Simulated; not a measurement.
Reaction (formal exchange of groups at a B–Br bond): `BrB1CN1` + BH₃ → `BB1CN1` + HBr

Isolated molecules relaxed with PBE0-D4/def2-TZVP; ΔE leaves out vibrations. CBS: MP2 limit from def2 TZ/QZ plus the TZ coupled-cluster correction, frozen cores. This one scheme is used for every species. For Br outer-core shells are correlated without core-valence functions, which leaves a few kJ/mol of doubt a bond. Scalar relativity is left out up to krypton.

`BrB1CN1`:

Z-matrix (Å, degrees):
```
C
B 1 1.549
N 1 1.480 2 52.4
H 1 1.089 2 121.5 3 -100.7
H 1 1.089 2 121.5 3 100.7
Br 2 1.883 1 154.2 3 180.0
H 3 1.002 1 135.0 2 -179.8
```

BH₃:

```xyz
4

B     0.000    0.000    0.000
H    -0.351   -0.908   -0.690
H     0.205   -0.178    1.162
H     0.146    1.086   -0.472
```

`BB1CN1`:

Cartesian coordinates in Å:
```
B 0.989 0.921 1.216
B 0.044 -0.013 0.268
C -0.684 -0.175 -1.136
N -0.630 -1.141 -0.066
H 2.171 0.988 1.033
H 0.533 1.629 2.067
H -1.651 0.285 -1.330
H -0.080 -0.352 -2.026
H -0.692 -2.141 -0.026
```

HBr:

Cartesian coordinates in Å:
```
Br 0.258 0.413 -0.517
H -0.258 -0.413 0.517
```

| species | HF/CBS(def2) energy (Eh) |
| --- | --- |
| `BrB1CN1` | -2691.28010 |
| BH₃ | -26.40255 |
| `BB1CN1` | -144.59739 |
| HBr | -2573.05821 |

Task: Work out ΔE.

Result: ΔE = (-144.59739) + (-2573.05821) − (-2691.28010) − (-26.40255) = 0.02705 Eh = +71.0 kJ/mol. CCSD(T)/CBS gives +63.7 kJ/mol.

Task: What do rigid-rotor, harmonic-oscillator terms from PBE0-D4/def2-TZVP frequencies (298.15 K, 1 bar) make of the CCSD(T)/CBS value? (Best estimate.)

Result: Computed: ΔZPE = -2.5 kJ/mol, ΔH = +61.4 kJ/mol, ΔS = 1 J/(mol·K), ΔG = +61.0 kJ/mol.

Largest T1 diagnostic among the species: 0.015.

From PBE to PBE0 (25 % exact exchange), in def2-TZVPP and without D4, ΔE moves by +7.6 kJ/mol. Leaving LDA and LC-ωPBE aside and taking each functional with its dispersion term where it has one, the values, not all of them listed here, spread over 18.6 kJ/mol, from PBE-D4 to PBE-QIDH. LDA lies −6.1 kJ/mol from PBE without D4.

Wall-clock times of runs on species here (2 to 9 atoms): PBE0-D4/def2-TZVPP single point (4 runs), 0.45 to 2.7 s each; PBE-D4/def2-TZVPP single point (4 runs), 0.55 to 2.4 s each; LC-wPBE/def2-TZVPP single point (3 runs), 0.55 to 2.6 s each; PBE0-D4/def2-TZVP relaxation (4 runs), 2 to 35 s each; CCSD(T)/def2-TZVPP single point (4 runs), 0.85 to 71 s each; PBE0-D4/def2-TZVP vibrational analysis (4 runs), 3.5 s to 1.7 min each. They ran on 2 threads of various AMD EPYC and Arm Neoverse processors (where recorded). Some hosts were shared with other jobs. The program was a development build.
